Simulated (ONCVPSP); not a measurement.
mendelevium ONCV: all-electron and pseudo phase curves

```
Element                 : mendelevium
Generator               : ONCVPSP 4.0.1
Type                    : optimised norm-conserving Vanderbilt (ONCV)
Functional              : LDA (Perdew-Zunger)
Relativity              : scalar-relativistic
Frozen core             : [Rn]
Valence charge          : 15
Reference configuration : 5f13 7s2
Partial waves           : 7s: rc 3.30 bohr, ncon 4, nbas 7, qcut 2.1 1/bohr, 2 projectors, debl 3.6 Ha; p scattering state at 0.06 Ha: rc 3.60 bohr, ncon 3, nbas 8, qcut 2.1 1/bohr, 1 projector; d scattering state at 0.06 Ha: rc 3.00 bohr, ncon 4, nbas 8, qcut 3.3 1/bohr, 2 projectors, debl 1.8 Ha; 5f: rc 0.90 bohr, ncon 4, nbas 8, qcut 11.3 1/bohr, 2 projectors, debl 3.9 Ha
Local potential         : polynomial inside 0.60 bohr (lpopt 5, dvloc0 0 Ha)
Core correction         : none
```

In the p channel the program set the typed energies aside and used 0.050 Ha. In the d channel the program set the typed energies aside and used 0.050, 1.850 Ha.

The phase is arctan(r·R′/R) of the radial function R(r), unwrapped; energies in Ha, scanned from -2 to 5 Ha. A pole is an energy at which the radial function vanishes at the test radius. The pseudo phase is shifted by a multiple of π to meet the all-electron one at the reference energy, and phase errors are pseudo minus all-electron; the curves can meet again beyond the range given. Levels narrower than the energy grid can be missing from the lists of poles.

A narrow feature of the pseudo curve, probably an extra level, lies near 0.08 Ha in the p channel; the grid steps over it, so the window and error are not given (n/a).

| channel | radius (bohr) | reference energy (Ha) | poles, all-electron | poles, pseudo | unbroken range about the reference energy with phases within 0.05 rad | phase error 1 Ha above the reference energy (rad) |
| --- | --- | --- | --- | --- | --- | --- |
| s | 3.35 | -0.16 | 0.50, 3.35 | 0.46, 2.09, 3.35 | below 0.9 | -0.043 |
| p | 3.66 | 0.05 | -0.92, 0.89, 3.42 | 0.99, 3.45 | n/a | n/a |
| d | 3.04 | 0.05 | 0.42, 3.08 | 0.42, 3.08, 3.70 | below 3.5 | +0.002 |
| f | 0.91 | -0.20 | none | none | the whole range | +0.000 |

Note: ghosts flagged at negative energy: s at -1410.5 eV, s at -304.6 eV, p at -1094.8 eV, p at -249.8 eV, d at -488.4 eV (a further GHOST(-) flag falls on a real empty level of the atom); GHOST(+) flagged for p at 2.81 eV, s at 62.4 eV, d at 99.5 eV. A true bound ghost makes a file unfit for plane-wave use.

Phases in the d channel:

| E (Ha) | all-electron | pseudo |
| --- | --- | --- |
| -1.98 | 1.369 | 1.369 |
| -1.80 | 1.357 | 1.357 |
| -1.62 | 1.342 | 1.342 |
| -1.44 | 1.323 | 1.323 |
| -1.26 | 1.300 | 1.300 |
| -1.08 | 1.268 | 1.269 |
| -0.90 | 1.225 | 1.225 |
| -0.72 | 1.157 | 1.158 |
| -0.54 | 1.039 | 1.040 |
| -0.36 | 0.777 | 0.778 |
| -0.18 | 0.014 | 0.015 |
| 0.00 | -0.985 | -0.985 |
| 0.18 | -1.364 | -1.364 |
| 0.36 | -1.530 | -1.530 |
| 0.54 | -1.637 | -1.637 |
| 0.72 | -1.734 | -1.733 |
| 0.90 | -1.850 | -1.849 |
| 1.08 | -2.044 | -2.042 |
| 1.26 | -2.501 | -2.495 |
| 1.44 | -3.497 | -3.493 |
| 1.62 | -4.130 | -4.130 |
| 1.80 | -4.368 | -4.368 |
| 1.98 | -4.484 | -4.484 |
| 2.16 | -4.553 | -4.552 |
| 2.34 | -4.600 | -4.599 |
| 2.52 | -4.635 | -4.634 |
| 2.70 | -4.663 | -4.662 |
| 2.88 | -4.688 | -4.687 |
| 3.06 | -4.710 | -4.709 |
| 3.24 | -4.731 | -4.733 |
| 3.42 | -4.752 | -4.766 |
| 3.60 | -4.775 | -7.051 |
| 3.78 | -4.801 | -7.883 |
| 3.96 | -4.832 | -7.917 |
| 4.14 | -4.875 | -7.944 |
| 4.32 | -4.939 | -7.973 |
| 4.50 | -5.052 | -8.008 |
| 4.68 | -5.311 | -8.055 |
| 4.86 | -6.120 | -8.123 |

Cost: the ONCVPSP run behind this took 7.1 s (wall time) on one thread (processor not recorded).
